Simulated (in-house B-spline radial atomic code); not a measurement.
Inner levels of radon as electrons are removed. A shift is the extra binding of the orbital against the neutral atom ([Xe] 4f14 5d10 6s2 6p6). The density at the nucleus is averaged over the nuclear charge. Computed with an all-electron radial atomic-structure program (B-spline basis): Dirac-Hartree-Fock, jj configuration that fills j = l - 1/2 first, finite nuclei.

A number in brackets counts the electrons of a j subshell.

```json
{"ion": "Rn6+", "configuration": "[Xe] 4f14 5d10 6s2", "shift of 4f7/2 (eV)": "70.926", "shift of 3p3/2 (eV)": "71.178", "shift of 4p3/2 (eV)": "70.845", "radius of 4f7/2 (bohr)": "0.40865", "radius of 3p3/2 (bohr)": "0.17019", "radius of 4p3/2 (bohr)": "0.39003", "Σ<r²> (bohr²)": "31.846", "change of density at nucleus (bohr⁻³)": "315.22"}
{"ion": "Rn7+", "configuration": "[Xe] 4f14 5d10 6s1", "shift of 4f7/2 (eV)": "?", "shift of 3p3/2 (eV)": "?", "shift of 4p3/2 (eV)": "?", "radius of 4f7/2 (bohr)": "?", "radius of 3p3/2 (bohr)": "?", "radius of 4p3/2 (bohr)": "?", "Σ<r²> (bohr²)": "?", "change of density at nucleus (bohr⁻³)": "?"}
{"ion": "Rn8+", "configuration": "[Xe] 4f14 5d10", "shift of 4f7/2 (eV)": "103.67", "shift of 3p3/2 (eV)": "104.15", "shift of 4p3/2 (eV)": "103.56", "radius of 4f7/2 (bohr)": "0.40838", "radius of 3p3/2 (bohr)": "0.17019", "radius of 4p3/2 (bohr)": "0.38994", "Σ<r²> (bohr²)": "24.878", "change of density at nucleus (bohr⁻³)": "-937.17"}
{"ion": "Rn9+", "configuration": "[Xe] 4f14 5d3/2(4) 5d5/2(5)", "shift of 4f7/2 (eV)": "?", "shift of 3p3/2 (eV)": "?", "shift of 4p3/2 (eV)": "?", "radius of 4f7/2 (bohr)": "?", "radius of 3p3/2 (bohr)": "?", "radius of 4p3/2 (bohr)": "?", "Σ<r²> (bohr²)": "?", "change of density at nucleus (bohr⁻³)": "?"}
{"ion": "Rn10+", "configuration": "[Xe] 4f14 5d3/2(4) 5d5/2(4)", "shift of 4f7/2 (eV)": "?", "shift of 3p3/2 (eV)": "?", "shift of 4p3/2 (eV)": "?", "radius of 4f7/2 (bohr)": "?", "radius of 3p3/2 (bohr)": "?", "radius of 4p3/2 (bohr)": "?", "Σ<r²> (bohr²)": "?", "change of density at nucleus (bohr⁻³)": "?"}
{"ion": "Rn11+", "configuration": "[Xe] 4f14 5d3/2(4) 5d5/2(3)", "shift of 4f7/2 (eV)": "177.09", "shift of 3p3/2 (eV)": "179.53", "shift of 4p3/2 (eV)": "177.23", "radius of 4f7/2 (bohr)": "0.40639", "radius of 3p3/2 (bohr)": "0.17016", "radius of 4p3/2 (bohr)": "0.38964", "Σ<r²> (bohr²)": "20.048", "change of density at nucleus (bohr⁻³)": "-623.08"}
{"ion": "Rn12+", "configuration": "[Xe] 4f14 5d3/2(4) 5d5/2(2)", "shift of 4f7/2 (eV)": "203.06", "shift of 3p3/2 (eV)": "206.33", "shift of 4p3/2 (eV)": "203.29", "radius of 4f7/2 (bohr)": "0.40562", "radius of 3p3/2 (bohr)": "0.17014", "radius of 4p3/2 (bohr)": "0.38952", "Σ<r²> (bohr²)": "18.633", "change of density at nucleus (bohr⁻³)": "-501.27"}
{"ion": "Rn13+", "configuration": "[Xe] 4f14 5d3/2(4) 5d5/2(1)", "shift of 4f7/2 (eV)": "229.74", "shift of 3p3/2 (eV)": "233.93", "shift of 4p3/2 (eV)": "230.06", "radius of 4f7/2 (bohr)": "0.40479", "radius of 3p3/2 (bohr)": "0.17013", "radius of 4p3/2 (bohr)": "0.38937", "Σ<r²> (bohr²)": "17.297", "change of density at nucleus (bohr⁻³)": "-371.17"}
{"ion": "Rn14+", "configuration": "[Xe] 4f14 5d3/2(4)", "shift of 4f7/2 (eV)": "257.09", "shift of 3p3/2 (eV)": "262.31", "shift of 4p3/2 (eV)": "257.52", "radius of 4f7/2 (bohr)": "0.40391", "radius of 3p3/2 (bohr)": "0.17012", "radius of 4p3/2 (bohr)": "0.38921", "Σ<r²> (bohr²)": "16.033", "change of density at nucleus (bohr⁻³)": "-232.9"}
{"ion": "Rn15+", "configuration": "[Xe] 4f14 5d3/2(3)", "shift of 4f7/2 (eV)": "285.72", "shift of 3p3/2 (eV)": "291.99", "shift of 4p3/2 (eV)": "286.22", "radius of 4f7/2 (bohr)": "0.40308", "radius of 3p3/2 (bohr)": "0.1701", "radius of 4p3/2 (bohr)": "0.389", "Σ<r²> (bohr²)": "14.869", "change of density at nucleus (bohr⁻³)": "-76.43"}
{"ion": "Rn16+", "configuration": "[Xe] 4f14 5d3/2(2)", "shift of 4f7/2 (eV)": "315.01", "shift of 3p3/2 (eV)": "322.43", "shift of 4p3/2 (eV)": "315.59", "radius of 4f7/2 (bohr)": "0.4022", "radius of 3p3/2 (bohr)": "0.17008", "radius of 4p3/2 (bohr)": "0.38878", "Σ<r²> (bohr²)": "13.762", "change of density at nucleus (bohr⁻³)": "88.14"}
```

Q: Fill in the row of Rn7+.

A: shift of 4f7/2 (eV): 86.992; shift of 3p3/2 (eV): 87.348; shift of 4p3/2 (eV): 86.899; radius of 4f7/2 (bohr): 0.40853; radius of 3p3/2 (bohr): 0.17019; radius of 4p3/2 (bohr): 0.38999; Σ<r²> (bohr²): 28.226; change of density at nucleus (bohr⁻³): -275.52.

Q: Fill in the row of Rn9+.

A: shift of 4f7/2 (eV): 127.37; shift of 3p3/2 (eV): 128.41; shift of 4p3/2 (eV): 127.34; radius of 4f7/2 (bohr): 0.40778; radius of 3p3/2 (bohr): 0.17018; radius of 4p3/2 (bohr): 0.38985; Σ<r²> (bohr²): 23.157; change of density at nucleus (bohr⁻³): -841.21.

Q: Fill in the row of Rn10+.

A: shift of 4f7/2 (eV): 151.85; shift of 3p3/2 (eV): 153.55; shift of 4p3/2 (eV): 151.9; radius of 4f7/2 (bohr): 0.40712; radius of 3p3/2 (bohr): 0.17017; radius of 4p3/2 (bohr): 0.38976; Σ<r²> (bohr²): 21.551; change of density at nucleus (bohr⁻³): -736.45.

Time and hardware: 12 timed runs behind this took 0.84 to 4.2 s of wall time each (median 1.3 s), on one thread (processor not recorded).
